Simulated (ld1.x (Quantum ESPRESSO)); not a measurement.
# Pseudopotential generation for Am (Z = 95): ultrasoft, PBE, fully relativistic.

* Element: americium
* Generator: ld1.x (Quantum ESPRESSO) 7.5
* Type: ultrasoft
* Functional: PBE
* Relativity: fully relativistic
* Frozen core: [Rn]
* Valence charge: 9
* Reference configuration: 5f7 6d0 7s2 7p0
* Partial waves: 7s (bound): rcut 2.55, rcutus 3.10 bohr; 7s channel at 2.95 Ry: rcut 2.55, rcutus 3.10 bohr; 7p (bound, empty): rcut 3.15, rcutus 3.95 bohr; 7p channel at 1.95 Ry: rcut 3.15, rcutus 3.95 bohr; 6d (bound, empty): rcut 3.95, rcutus 4.45 bohr; 6d channel at 1.65 Ry: rcut 3.95, rcutus 4.45 bohr; 5f (bound): rcut 0.95, rcutus 1.10 bohr; 5f channel at 3 Ry: rcut 0.95, rcutus 1.10 bohr
* Local potential: all-electron potential smoothed inside 1.00 bohr (lloc = -1)
* Core correction: a·sin(br)/r model core inside 0.50 bohr
* Augmentation charge: built from norm-conserving waves at rcut, not smoothed further

Open shells are filled in proportion to 2j + 1 (rel_dist='average').

(1) Is a potential produced?

## Answers

(1) No. ld1.x (Quantum ESPRESSO) 7.5 stopped with "run_pseudo: Errors in PS-KS equation": the pseudo-atom solver did not find the valence states with the expected number of nodes, which is the usual sign of a ghost state. Before that it printed "Warning: n=1, l=0 expected 0 nodes, found 1".

Run time: the calculation behind this lasted 1.9 s of wall time on one thread (processor not recorded).
